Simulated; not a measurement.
Computed with SC-NEVPT2@CASSCF(2e,2o)/cc-pVTZ // PBE0-D3(BJ)/def2-TZVP.

Input:
```yaml
crystal:
  periodic: [false, false, false]
  atoms:
    - { symbol: Ge, position_ang: [-0.000873, 0.747425, -0.000001] }
    - { symbol: H, position_ang: [-1.133309, -0.375037, 0.000005] }
    - { symbol: H, position_ang: [1.134183, -0.372388, -0.000003] }
basis:
  gaussian: { orbitals: cc-pVTZ }
correlation:
  method: sc_nevpt2
  active_space: { window: { electrons: 2, orbitals: 2 } }
```

Output:

```
WARN dft: RAYON_NUM_THREADS=2 ignored (pool sized by the plan → 2); use --threads N
Functional definition: HF
433 factors; integrals over basis functions are off by at most 5.4e-4 eV
mean field evaluation 1: about -56504.5016 eV, gradient 7.6e0 eV
mean field evaluation 2: about -56504.5329 eV, gradient 7.6e0 eV
mean field evaluation 4: about -56504.8674 eV, gradient 1.1e0 eV
mean field evaluation 8: about -56504.8711 eV, gradient 1.2e-3 eV
mean field -56504.87105536 eV, -2076.5157109072 hartree, gradient 1.8e-6 eV, S^2 0.000000; 0 other end points of the search recorded, 0 dependent functions left out; unrestricted orbitals would lower it
reference -56504.87105536 eV, -2076.5157109072 hartree; 17, 17 occupied and 54, 54 virtual orbitals, 433 factors
state -56505.36184160 eV, -2076.5337469689 hartree
state -56505.36184160 eV, -2076.5337469689 hartree; corrected -56509.78669286 eV, -2076.6963572535 hartree
Total energy: -56509.78669286 eV, -2076.6963572535 hartree
```
